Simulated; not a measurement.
Reaction (ligand exchange at the Si–O bond): `O=CO[SiH2][SiH3]` + `O[SiH2]S` → `O[SiH2]S[SiH2][SiH3]` + `O=CO`

Computed with an electronic-structure code on PBE0-D4/def2-TZVP structures; ΔE is electronic, products minus reactants. CCSD(T)/CBS adds triple-zeta CCSD(T) − MP2 to the extrapolated MP2 energy (def2 sets, frozen cores). This one scheme is used for every species. Functionals use def2-TZVPP. Each species was taken in one conformer, which may not be the lowest.

```tsv
level	ΔE (eV)
ωB97M-V	0.17
HF/def2-TZVPP	0.34
CCSD(T)/def2-TZVPP	0.19
HF/def2-QZVPP	0.35
```

(1) What does CCSD(T)/CBS give? (Estimate.)

Largest T1 diagnostic among the species: 0.016.

Answers

(1) Computed: +0.16 eV. The listed levels differ from it by 0.01, 0.18, 0.03, 0.19 eV.

The D4 term adds −0.07 eV with B3LYP and −0.04 eV with PBE0; it sums over pairs of atoms, weighted by their polarisabilities, and B3LYP, whose exchange is more repulsive, gets the larger term. In def2-TZVPP, CCSD(T) changes the Hartree–Fock value by −0.15 eV (the triples alone add −0.03 eV) and MP2 changes it by −0.19 eV.

B3LYP here is the variant with VWN-RPA as its local correlation; programs differ in this.

CCSD(T)/CBS has its own doubt, a few kJ/mol and more with outer-core shells, so smaller differences from it don't rank the levels.

Wall-clock times of runs on species here (5 to 13 atoms): PBE0-D4/def2-TZVPP single point (4 runs), 1.6 to 6.5 s each on 2 to 4 threads; CCSD(T)/def2-QZVPP single point, 8 min on 2 threads. They ran on various AMD EPYC and Arm Neoverse processors. The hosts were shared, and the program was a development build.
